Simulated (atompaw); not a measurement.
# Logarithmic derivatives: hydrogen (H), PAW (atompaw)

```
Element                 : hydrogen
Generator               : atompaw 4.2.0.5
Type                    : PAW
Functional              : LDA (PW92)
Relativity              : scalar-relativistic
Frozen core             : none
Valence charge          : 1
Reference configuration : 1s1
Partial waves           : 1s (bound): rc 0.75 bohr; 1s channel at 0.65 Ry: rc 0.75 bohr
Local potential         : bessel scheme, radius 0.60 bohr
Core correction         : none
Augmentation charge     : besselshape compensation charge, radius 0.65 bohr; PAW radius 0.75 bohr; waves and projectors: custom polynom2 7 10 vanderbiltortho
```

The phase is arctan(r·u′/u) with u = r·R(r), unwrapped; energies in Ry, scanned from -2 to 5 Ry. A pole is an energy at which the radial function vanishes at the test radius. The pseudo phase is shifted by a multiple of π to meet the all-electron one at the reference energy, and phase errors are pseudo minus all-electron; the curves can meet again beyond the range given. Levels narrower than the energy grid can be missing from the lists of poles.

Q: For each channel, where are the poles, and over which energies does the pseudopotential scatter like the atom?

A:

| channel | radius (bohr) | reference energy (Ry) | poles, all-electron | poles, pseudo | unbroken range about the reference energy with phases within 0.05 rad | phase error 1 Ry above the reference energy (rad) |
| --- | --- | --- | --- | --- | --- | --- |
| s | 0.75 | -0.47 | none | none | the whole range | -0.000 |

Phases in the s channel:

```json
{"E (Ry)": "-2.00", "all-electron": "0.590", "pseudo": "0.590"}
{"E (Ry)": "-1.76", "all-electron": "0.550", "pseudo": "0.549"}
{"E (Ry)": "-1.52", "all-electron": "0.506", "pseudo": "0.506"}
{"E (Ry)": "-1.28", "all-electron": "0.458", "pseudo": "0.458"}
{"E (Ry)": "-1.04", "all-electron": "0.407", "pseudo": "0.407"}
{"E (Ry)": "-0.80", "all-electron": "0.352", "pseudo": "0.352"}
{"E (Ry)": "-0.56", "all-electron": "0.293", "pseudo": "0.293"}
{"E (Ry)": "-0.32", "all-electron": "0.230", "pseudo": "0.230"}
{"E (Ry)": "-0.08", "all-electron": "0.163", "pseudo": "0.163"}
{"E (Ry)": "0.16", "all-electron": "0.092", "pseudo": "0.092"}
{"E (Ry)": "0.40", "all-electron": "0.018", "pseudo": "0.018"}
{"E (Ry)": "0.64", "all-electron": "-0.058", "pseudo": "-0.059"}
{"E (Ry)": "0.88", "all-electron": "-0.137", "pseudo": "-0.137"}
{"E (Ry)": "1.12", "all-electron": "-0.217", "pseudo": "-0.217"}
{"E (Ry)": "1.36", "all-electron": "-0.297", "pseudo": "-0.297"}
{"E (Ry)": "1.60", "all-electron": "-0.376", "pseudo": "-0.376"}
{"E (Ry)": "1.84", "all-electron": "-0.453", "pseudo": "-0.453"}
{"E (Ry)": "2.08", "all-electron": "-0.527", "pseudo": "-0.528"}
{"E (Ry)": "2.32", "all-electron": "-0.599", "pseudo": "-0.599"}
{"E (Ry)": "2.56", "all-electron": "-0.667", "pseudo": "-0.667"}
{"E (Ry)": "2.80", "all-electron": "-0.731", "pseudo": "-0.731"}
{"E (Ry)": "3.04", "all-electron": "-0.790", "pseudo": "-0.791"}
{"E (Ry)": "3.28", "all-electron": "-0.846", "pseudo": "-0.847"}
{"E (Ry)": "3.52", "all-electron": "-0.898", "pseudo": "-0.899"}
{"E (Ry)": "3.76", "all-electron": "-0.947", "pseudo": "-0.948"}
{"E (Ry)": "4.00", "all-electron": "-0.992", "pseudo": "-0.993"}
{"E (Ry)": "4.24", "all-electron": "-1.033", "pseudo": "-1.034"}
{"E (Ry)": "4.48", "all-electron": "-1.071", "pseudo": "-1.073"}
{"E (Ry)": "4.72", "all-electron": "-1.107", "pseudo": "-1.109"}
{"E (Ry)": "4.96", "all-electron": "-1.140", "pseudo": "-1.142"}
```

The atompaw run behind this needed 0.15 s (wall time) on one thread (processor not recorded).
